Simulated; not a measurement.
Reactions of `CCOC`.

Calculated with an electronic-structure code (gas phase, PBE0-D4/def2-TZVP geometries, no zero-point term in ΔE). CCSD(T)/CBS is the MP2 limit (def2-TZVPP, def2-QZVPP) plus CCSD(T) − MP2 in def2-TZVPP, frozen cores. This one scheme is used for every species, atoms too. No spin–orbit coupling; open shells (•) take unrestricted orbitals. Spin–orbit coupling would lower the free atoms: a little for C, O. Elements past krypton have def2 core potentials. For In, Ti outer-core shells are correlated without core-valence functions, so the limit isn't a true one: a few kJ/mol of doubt a bond, and 10 to 20 or more in all where bonds break to atoms. Scalar relativity is left out up to krypton. One conformer a species, not always the lowest.

Question: Order these by ΔE at CCSD(T)/CBS, lowest first. (Best estimate.)
A. `CCOC` + `[OH][Ti]([F])([F])[F]` → `CC[O][Ti]([F])([F])[F]` + CH₃OH
B. `CCOC` + `OB(O)O[SiH3]` → `COB(O)O[SiH3]` + `CCO`
C. `CCOC` + `C=C(N)O` → `C=C(N)OC` + `COC`
D. `CCOC` → 3 C• + 8 H• + O•
E. `CCOC` + `OBS` → `CCOBS` + CH₃OH
F. `CCOC` + `[NH2][In]([NH2])[OH]` → `C[O][In]([NH2])[NH2]` + `COC`
G. `CCOC` + `F[C](F)F`• → `[CH2]COC`• + `FC(F)F`
H. `CCOC` → `CCCO`

Answer: H (-9.3 kcal/mol), G (-3.4 kcal/mol), A (-1.4 kcal/mol), E (+2.3 kcal/mol), B (+6.9 kcal/mol), C (+13.1 kcal/mol), F (+18.3 kcal/mol), D (+1095.9 kcal/mol).

Largest T1 diagnostic: 0.023, for `[OH][Ti]([F])([F])[F]`.

Wall-clock times of runs on species here (4 to 13 atoms): PBE0-D4/def2-TZVPP single point (18 runs), 0.65 to 14 s each on 2 to 4 threads, plus one NVIDIA H100 GPU for 2 of the runs; PBE0-D4/def2-TZVP vibrational analysis (16 runs), 11 s to 7.2 min each on 2 to 4 threads, plus one NVIDIA H100 GPU for one of the runs. They ran on various AMD EPYC and Arm Neoverse processors (where recorded). Some hosts and some GPUs were shared, and the program was a development build.
